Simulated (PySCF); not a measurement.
Isomers of C7H17P, mass 132.107 u with the commonest isotopes. Theory: PBE0/pcSseg-1 in PySCF (dipole) on a GFN2-xTB geometry, gas phase. One conformer each, none proved a minimum here; rigid rotors.

Problem. Order these by out-of-plane moment Σ m c² = (Ia + Ib − Ic)/2, largest first.
A. `[CH3:1][CH2:2][CH2:3][P:4]([CH2:5][CH3:6])[CH2:7][CH3:8]` with C1–C2–C3–P4 -176°, C2–C3–P4–C5 -178°, C3–P4–C5–C6 -79°, C3–P4–C7–C8 -178°
B. `[CH2:1]=[P:2]([CH3:3])([CH3:4])[C@H:5]([CH3:6])[CH2:7][CH3:8]` with C1–P2–C5–C6 64°, P2–C5–C7–C8 -171°
C. `[CH2:1]=[P@@:2]([CH3:3])([CH2:4][CH3:5])[CH:6]([CH3:7])[CH3:8]` with C1–P2–C4–C5 -173°, C1–P2–C6–C7 58°
D. `[CH2:1]=[P@:2]([CH3:3])([CH2:4][CH3:5])[CH2:6][CH2:7][CH3:8]` with C1–P2–C4–C5 -72°, C1–P2–C6–C7 -74°, P2–C6–C7–C8 60°
E. `[CH3:1][CH2:2][CH2:3][PH:4][C:5]([CH3:6])([CH3:7])[CH3:8]` with C1–C2–C3–P4 -177°, C2–C3–P4–C5 -171°
F. `[CH3:1][CH2:2][PH:3][CH2:4][C:5]([CH3:6])([CH3:7])[CH3:8]` with C1–C2–P3–C4 -167°, C2–P3–C4–C5 -176°

Solution. C (102.95 u·Å²), D (92.82 u·Å²), B (77.47 u·Å²), E (62.03 u·Å²), F (61.55 u·Å²), A (29.76 u·Å²).

Problem. Order these by rotational constant A, largest first.
A. `[CH2:1]=[P@@:2]([CH3:3])([CH2:4][CH3:5])[CH:6]([CH3:7])[CH3:8]` with C1–P2–C4–C5 -173°, C1–P2–C6–C7 58°
B. `[CH3:1][CH2:2][CH2:3][P:4]([CH2:5][CH3:6])[CH2:7][CH3:8]` with C1–C2–C3–P4 -176°, C2–C3–P4–C5 -178°, C3–P4–C5–C6 -79°, C3–P4–C7–C8 -178°
C. `[CH3:1][CH2:2][PH:3][CH2:4][C:5]([CH3:6])([CH3:7])[CH3:8]` with C1–C2–P3–C4 -167°, C2–P3–C4–C5 -176°
D. `[CH3:1][CH2:2][CH2:3][PH:4][C:5]([CH3:6])([CH3:7])[CH3:8]` with C1–C2–C3–P4 -177°, C2–C3–P4–C5 -171°
E. `[CH2:1]=[P@:2]([CH3:3])([CH2:4][CH3:5])[CH2:6][CH2:7][CH3:8]` with C1–P2–C4–C5 -72°, C1–P2–C6–C7 -74°, P2–C6–C7–C8 60°
F. `[CH2:1]=[P:2]([CH3:3])([CH3:4])[C@H:5]([CH3:6])[CH2:7][CH3:8]` with C1–P2–C5–C6 64°, P2–C5–C7–C8 -171°

Solution. C (3630 MHz), D (3282 MHz), F (2345 MHz), E (2214 MHz), B (1833 MHz), A (1788 MHz).

Problem. Order these by rotational constant B, largest first.
A. `[CH2:1]=[P:2]([CH3:3])([CH3:4])[C@H:5]([CH3:6])[CH2:7][CH3:8]` with C1–P2–C5–C6 64°, P2–C5–C7–C8 -171°
B. `[CH3:1][CH2:2][CH2:3][PH:4][C:5]([CH3:6])([CH3:7])[CH3:8]` with C1–C2–C3–P4 -177°, C2–C3–P4–C5 -171°
C. `[CH3:1][CH2:2][CH2:3][P:4]([CH2:5][CH3:6])[CH2:7][CH3:8]` with C1–C2–C3–P4 -176°, C2–C3–P4–C5 -178°, C3–P4–C5–C6 -79°, C3–P4–C7–C8 -178°
D. `[CH2:1]=[P@@:2]([CH3:3])([CH2:4][CH3:5])[CH:6]([CH3:7])[CH3:8]` with C1–P2–C4–C5 -173°, C1–P2–C6–C7 58°
E. `[CH3:1][CH2:2][PH:3][CH2:4][C:5]([CH3:6])([CH3:7])[CH3:8]` with C1–C2–P3–C4 -167°, C2–P3–C4–C5 -176°

Solution. D (1417 MHz), A (1098 MHz), C (1023 MHz), B (771.7 MHz), E (744.3 MHz).

```csv
SMILES,point group,Ia (u·Å²),Ib (u·Å²),Ic (u·Å²),κ,μa (D),μb (D),μc (D)
CCCPC(C)(C)C,C1,153.98,654.86,684.79,-0.97,0.00,1.19,0.47
CCCP(CC)CC,C1,275.75,494.00,710.23,-0.44,0.13,0.05,1.18
C=P(C)(C)[C@H](C)CC,C1,215.47,460.41,520.93,-0.81,1.99,0.49,2.45
C=[P@](C)(CC)CCC,C1,228.24,460.67,503.27,-0.85,0.92,2.04,2.37
C=[P@@](C)(CC)C(C)C,C1,282.66,356.76,433.51,-0.19,0.36,2.41,2.17
CCPCC(C)(C)C,C1,139.23,678.97,695.10,-0.99,0.02,1.09,0.57
```

Cost: 6 timed runs behind this (PBE0/pcSseg-1 NMR shielding; inputs of 25 atoms) took 56 s to 3 min of wall time each (median 2.1 min), on one thread of Arm Neoverse N1 (where recorded). Some hosts were shared with other jobs, which can slow a run.
